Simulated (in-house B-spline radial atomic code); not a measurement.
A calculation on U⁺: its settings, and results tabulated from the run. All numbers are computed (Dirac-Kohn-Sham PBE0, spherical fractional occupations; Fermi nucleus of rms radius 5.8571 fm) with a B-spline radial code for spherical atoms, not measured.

Command:
```bash
python run_scf.py task.json out
```
Settings (nuclear radius in fm, mass in u):
```
Z                92
configuration    [Rn] 5f3 7s2
hamiltonian      dirac
method           pbe0
spin_polarised   False
nucleus          fermi
rms_radius       5.8571
atomic_mass      238.05079
speed_of_light   137.035999084
```

Output (hartree, bohr):
```
 radial grid: 80 intervals, B-splines of order 8, outer radius 60 bohr

 iter        energy (Eh)    residual
    1      -28055.965278    1.57e+00
    2      -28060.222565    2.69e-01
    3      -28062.506225    6.46e-02
    4      -28062.699637    2.35e-02
    5      -28062.717928    1.15e-02
    6      -28062.722013    2.87e-03
    7      -28062.722199    1.35e-03
    8      -28062.722291    3.04e-04
    9      -28062.722294    2.70e-05
   10      -28062.722294    9.11e-07

 total energy                    -28062.72229
 kinetic                           34307.1841
 electron-nucleus                 -72338.8519
 Hartree                           10445.1197
 exact exchange                     -116.1810
 exchange-correlation               -359.9932

 first-order corrections (not in the total)
   Gaunt                            42.0583
   retardation                      -4.4359
   frequency dependence             -0.9957
   self-energy                      33.9173
   Uehling                          -8.4525
   Wichmann-Kroll                    0.4501
   recoil                            0.0368

 orbital      occ     eigenvalue          <r>       <r^2>       <1/r>       r_max    small
 1s1/2      2.000     -4257.4841    0.0136607 0.000262121     122.417    0.008131  1.27e-01
 2s1/2      2.000      -797.1770    0.0565484  0.00385999     30.9611     0.04857  3.00e-02
 2p1/2      2.000      -769.0895    0.0457832  0.00265875     30.9311     0.03466  3.02e-02
 2p3/2      4.000      -628.4172    0.0560002  0.00382287     22.7846     0.04358  2.55e-02
 3s1/2      2.000      -202.2434     0.147182   0.0249525     11.2726       0.137  1.03e-02
 3p1/2      2.000      -189.3384     0.138252   0.0224125     11.1837      0.1268  1.03e-02
 3p3/2      4.000      -156.8437     0.156618   0.0285273     9.03319      0.1445  8.90e-03
 3d3/2      4.000      -136.1926     0.135106   0.0214235     8.93126      0.1112  8.78e-03
 3d5/2      6.000      -129.6104     0.140532   0.0230512     8.49662      0.1159  8.44e-03
 4s1/2      2.000       -52.1767     0.320049    0.115761     4.82837      0.3051  3.73e-03
 4p1/2      2.000       -46.3233     0.318349    0.115461     4.72025       0.301  3.63e-03
 4p3/2      4.000       -37.8248     0.354454    0.142729     3.98743      0.3352  3.12e-03
 4d3/2      4.000       -28.4280     0.351351    0.142273      3.8054      0.3231  2.90e-03
 4d5/2      6.000       -26.8615     0.362236    0.150988     3.65313       0.333  2.78e-03
 5s1/2      2.000       -11.9532     0.669063    0.500333     2.13386       0.635  1.19e-03
 5p1/2      2.000        -9.6548     0.696122    0.544052     2.02335      0.6534  1.09e-03
 5p3/2      4.000        -7.6484     0.774037    0.672257     1.75406      0.7244  9.19e-04
 4f5/2      6.000       -14.5058     0.351859    0.145026     3.38257      0.2836  2.43e-03
 4f7/2      8.000       -14.0991      0.35725    0.149356     3.32537       0.288  2.38e-03
 5d3/2      4.000        -4.2390     0.868268    0.856211      1.5312      0.7837  7.28e-04
 5d5/2      6.000        -3.9392     0.896243    0.912233     1.47424      0.8073  6.88e-04
 6s1/2      2.000        -2.1411      1.47531     2.42983     0.90159       1.354  2.89e-04
 6p1/2      2.000        -1.4510      1.64254     3.02938    0.801552       1.476  2.33e-04
 6p3/2      4.000        -1.1104      1.87049     3.93347    0.689154       1.664  1.80e-04
 5f5/2      1.286        -0.3593       1.4678     2.68788    0.917868       1.058  2.91e-04
 5f7/2      1.714        -0.3301      1.51564     2.88288    0.891495       1.079  2.76e-04
 7s1/2      2.000        -0.3868      3.71131     15.3713    0.338422       3.321  4.56e-05
```

Cost of the run: 4.1 s on 1 thread of Arm Neoverse V1 (shared host).

For the Dirac Hamiltonian the kinetic term is c α·p + (β - 1)c².

Caution: exact exchange at fractional occupations of open shells leaves self-interaction of up to several eV.
